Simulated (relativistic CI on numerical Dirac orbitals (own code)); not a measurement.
## Cm47+: q coefficients and field-shift factors

Method of calculation: Dirac-Coulomb-Breit CI, separate exchange-only KLI orbitals for each configuration, derivatives by finite differences, unscaled Slater integrals, QED left out (own radial code, finite nucleus).

Configurations in the expansion (outside the closed core [Ar] 3d10 4p6 4d10): 4s2 4f3, 4s2 4f2 5s, 4s2 4f2 5p, 4s2 4f 5s2, 4s 4f4, 4s2 4f 5s 5p, 4s2 4f2 5d, 4s2 4f 5p2. Levels of other configurations are missing.

With x = (α/α₀)² − 1 an excitation energy changes as ω = ω₀ + qx; K = 2q/ω₀ is the relative enhancement. Terms are leading LS components, so labels can repeat. The field-shift factor is F = δν/δ⟨r²⟩ for the transition from the lowest level.

Lowest level 4s2 4f3 4I°_9/2.

| Level | ω₀ (cm⁻¹) | q (cm⁻¹) | K | F (GHz/fm²) |
| --- | --- | --- | --- | --- |
| 4s2 4f3 2D°_3/2 | 68300 | 2779 | 0.0814 | 1.99 |
| 4s2 4f3 4G°_5/2 | 109452 | 9219 | 0.168 | 3.82 |
| 4s2 4f3 4I°_11/2 | 133010 | 138800 | 2.09 | 17.8 |
| 4s2 4f3 2G°_9/2 | 169218 | 134400 | 1.59 | 18.3 |
| 4s2 4f3 2K°_13/2 | 188260 | 147700 | 1.57 | 20.3 |
| 4s2 4f3 4F°_5/2 | 194807 | 140000 | 1.44 | 19.5 |
| 4s2 4f3 4S°_3/2 | 196556 | 141100 | 1.44 | 19.6 |
| 4s2 4f3 2G°_7/2 | 197437 | 139000 | 1.41 | 19.5 |
| 4s2 4f3 2K°_15/2 | 220171 | 144500 | 1.31 | 20.9 |
| 4s2 4f3 4G°_7/2 | 227138 | 146800 | 1.29 | 21.1 |
| 4s2 4f3 4D°_1/2 | 248895 | 140200 | 1.13 | 21 |
| 4s2 4f3 2I°_11/2 | 249662 | 141400 | 1.13 | 21.2 |
| 4s2 4f3 4D°_5/2 | 250339 | 136000 | 1.09 | 20.5 |

At this charge energies of transitions that change n are usually good to better than 1 %, and those within a shell (Δn = 0) to a few per cent.
